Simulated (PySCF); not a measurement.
H$_{3}$AlF$_{3}$N (SMILES N.[F][Al]([F])[F]), singlet, geometry from GFN2-xTB (such geometries of metal compounds can be far from the true shape), atoms displaced at random by about 0.03 Å a coordinate; PBE0/6-31G, gradient in PySCF.

PySCF was given this input:
```python
from pyscf import gto, scf, dft

mol = gto.Mole()
mol.atom = '''
    Al    0.00599676    0.15560798    0.24316549
    F     1.53205261    0.21651816    0.70779957
    F    -1.12282155   -0.74392594    1.08708957
    F    -0.65122487    1.48207692   -0.58920505
    N     0.10895018   -1.10589976   -1.40533233
    H    -0.70798187   -1.17873955   -1.82502268
    H     0.42931828   -2.01143629   -1.09092964
    H     0.85035098   -0.66594902   -2.05948677
'''
mol.basis = '6-31g'
mol.verbose = 3
mol.build()

mf = dft.RKS(mol)
mf.xc = 'pbe0'
mf.kernel()
g = mf.nuc_grad_method()
grad = g.kernel()
```

It wrote (shortened):

```
converged SCF energy = -598.18408292623
--------------- RKS gradients ---------------
         x                y                z
0 Al     0.0633565250     0.0050349383     0.0449223224
1 F    -0.0665400092    -0.0027763937    -0.0221526607
2 F     0.0088936167     0.0088383273    -0.0133960222
3 F    -0.0015330958    -0.0049328094    -0.0003978391
4 N    -0.1358843121    -0.0383558999    -0.0358522513
5 H     0.1022516126     0.0054557281     0.0525086794
6 H    -0.0031928265     0.0056443410    -0.0005442397
7 H     0.0327866972     0.0207202341    -0.0250334620
----------------------------------------------
```
